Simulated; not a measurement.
The gradient vanishes at this geometry of [GeH3]+ (point group D3h).

```xyz
4

Ge     0.0000     0.0000     0.0000
H     -0.8947    -1.2318     0.0092
H     -0.6193     1.3907     0.0172
H      1.5138    -0.1589    -0.0264
```
Charge +1, spin multiplicity 1.

**Question.** Is this stationary point a minimum or a saddle point for PBE0/def2-TZVP, unrestricted? Give the evidence from the Hessian.

**Answer.** Minimum. Vibrational wavenumbers (cm⁻¹): 800, 852, 852, 2204, 2268, 2268. No other multiplicity that converged ends lower. At this point <S²> = 0.00.
